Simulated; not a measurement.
Values are calculated unless marked as measured or tabulated.
Question: Md2+, 99 electrons, occupied as [Rn] 5f13 (the NIST ground configuration). Code: a radial shooting solver on a logarithmic mesh with Libxc functionals. Model: scalar-relativistic Kohn-Sham, r2SCAN, spin-polarised, spherical densities, finite nucleus; open shells are filled with parallel spins first (spin-orbit coupling, left out, can overturn this in heavy ions); meta-GGA in the generalised Kohn-Sham scheme; Fermi nuclear charge, rms radius 5.89 fm (estimated from 0.836 A^(1/3) + 0.57 fm); hard spherical wall at 10 bohr. Some entries of the table are withheld. Estimate them.

| orbital | occ. | eigenvalue (eV) | r(max) (bohr) |
|---|---|---|---|
| 1s down | 1 | -146378.9 | 0.006774 |
| 1s up | 1 | -146378.9 | 0.006774 |
| 2s up | 1 | -28453.33 | 0.04153 |
| 2s down | 1 | -28453.33 | 0.04153 |
| 2p up | 3 | -22761.79 | 0.03659 |
| 2p down | 3 | -22761.79 | 0.03659 |
| 3s up | 1 | -7417.681 | 0.1184 |
| 3s down | 1 | -7417.465 | 0.1184 |
| 3p up | 3 | -5866.465 | 0.1236 |
| 3p down | 3 | -5866.233 | 0.1236 |
| 3d up | 5 | -4707.555 | 0.1017 |
| 3d down | 5 | -4707.376 | 0.1017 |
| 4s up | 1 | -2006.189 | 0.2626 |
| 4s down | 1 | -2006.092 | 0.2626 |
| 4p up | 3 | -1500.243 | 0.2852 |
| 4p down | 3 | -1500.188 | 0.2852 |
| 4d up | 5 | -1056.338 | 0.2877 |
| 4d down | 5 | -1056.264 | 0.2877 |
| 4f up | 7 | -611.0443 | 0.2462 |
| 4f down | 7 | -610.8707 | 0.2462 |
| 5s up | 1 | -473.9796 | 0.5346 |
| 5s down | 1 | -473.4251 | 0.5345 |
| 5p up | 3 | -312.4582 | 0.5990 |
| 5p down | 3 | -311.6967 | 0.5987 |
| 5d up | 5 | -159.5776 | 0.6661 |
| 5d down | 5 | -158.6914 | 0.6657 |
| 6s up | 1 | -78.3184 | 1.122 |
| 6s down | 1 | -77.6740 | 1.123 |
| 6p up | 3 | -41.1634 | 1.372 |
| 6p down | 3 | -40.7750 | 1.375 |
| 5f up | 7 | -20.6858 | 0.8024 |
| 5f down | 6 | -19.8927 | 0.8028 |
| 7s up | 0 | -15.0036 | 2.850 |
| 7s down | 0 | -14.9135 | 2.862 |
| 6d up | 0 | -12.4381 | (1) |
| 6d down | 0 | -12.3024 | (2) |
| 7p up | 0 | (3) | 3.854 |
| 7p down | 0 | (4) | 3.874 |

Answer: 
(1) 6d up r(max) (bohr): 2.038
(2) 6d down r(max) (bohr): 2.049
(3) 7p up eigenvalue (eV): -9.2537
(4) 7p down eigenvalue (eV): -9.2080

The run behind this needed 0.18 s (wall time) on one thread (processor not recorded).
